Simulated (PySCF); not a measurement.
Electronic structure of Np (neptunium, neutral) at the r2SCAN level

Configuration: [Rn] 5f5 6d1 7s1, one real determinant (an excited configuration). All numbers are calculated (PySCF 2.14, the spin-free X2C one-electron Hamiltonian (Gaussian nucleus), in cc-pVDZ-X2C).

```json
{
  "Total energy": "-28771.24 hartree",
  "One-electron energy": "-39043.88 hartree",
  "Hartree (Coulomb) energy": "10768.67 hartree",
  "Exchange-correlation energy": "-496.02 hartree",
  "⟨S²⟩": "15.7526",
  "⟨L²⟩": "31.278",
  "Sum of ⟨r⟩": "57.74 bohr",
  "Sum of ⟨r²⟩": "96.51 bohr²",
  "Traceless quadrupole moment −½Σ⟨3z² − r²⟩ along its main axis": "5.42 e·bohr²",
  "Langevin diamagnetic susceptibility": "-76.4 ×10⁻⁶ cm³/mol",
  "Time after the integrals": "roughly 9 core-seconds"
}
```

| shell | electrons | mean orbital energy (eV) | spread (eV) | rms radius, mean of both spins (bohr) |
| --- | --- | --- | --- | --- |
| 1s α | 1 | -118543.1 | 0 | 0.0150 |
| 1s β | 1 | -118543.1 | 0 | 0.0150 |
| 2s α | 1 | -22280.4 | 0 | 0.0609 |
| 2s β | 1 | -22280.4 | 0 | 0.0609 |
| 2p α | 3 | -18611.6 | 0.019 | 0.0575 |
| 2p β | 3 | -18611.6 | 0.029 | 0.0575 |
| 3s α | 1 | -5659.9 | 0 | 0.155 |
| 3s β | 1 | -5659.3 | 0 | 0.155 |
| 3p α | 3 | -4634.7 | 0.079 | 0.160 |
| 3p β | 3 | -4634.1 | 0.099 | 0.160 |
| 3d α | 5 | -3686.6 | 0.098 | 0.148 |
| 3d β | 5 | -3686.1 | 0.139 | 0.148 |
| 4s α | 1 | -1457.7 | 0 | 0.334 |
| 4s β | 1 | -1457.4 | 0 | 0.334 |
| 4p α | 3 | -1119.2 | 0.161 | 0.360 |
| 4p β | 3 | -1118.9 | 0.176 | 0.360 |
| 4d α | 5 | -761.14 | 0.189 | 0.377 |
| 4d β | 5 | -760.87 | 0.268 | 0.377 |
| 4f α | 7 | -394.02 | 0.387 | 0.376 |
| 4f β | 7 | -393.49 | 0.344 | 0.376 |
| 5s α | 1 | -323.86 | 0 | 0.694 |
| 5s β | 1 | -322.09 | 0 | 0.694 |
| 5p α | 3 | -218.54 | 0.215 | 0.778 |
| 5p β | 3 | -216.09 | 0.326 | 0.778 |
| 5d α | 5 | -102.54 | 0.531 | 0.922 |
| 5d β | 5 | -99.335 | 0.824 | 0.922 |
| 6s α | 1 | -47.987 | 0 | 1.55 |
| 6s β | 1 | -44.957 | 0 | 1.55 |
| 6p α | 3 | -22.772 | 0.292 | 1.93 |
| 6p β | 3 | -20.323 | 0.614 | 1.93 |
| 7s α | 1 | -3.919 | 0 | 4.47 |
| 6d α | 1 | -1.995 | 0 | 3.74 |
| 5f α | 5 | -1.838 | 1.156 | 1.87 |

⟨L²⟩ = 31.28 against 56 for a pure K term, so this real determinant mixes terms. Spin-orbit coupling, absent here, splits the open shell strongly.

Densities and radii are taken from the X2C orbitals without a picture-change correction, which distorts them close to the nucleus.
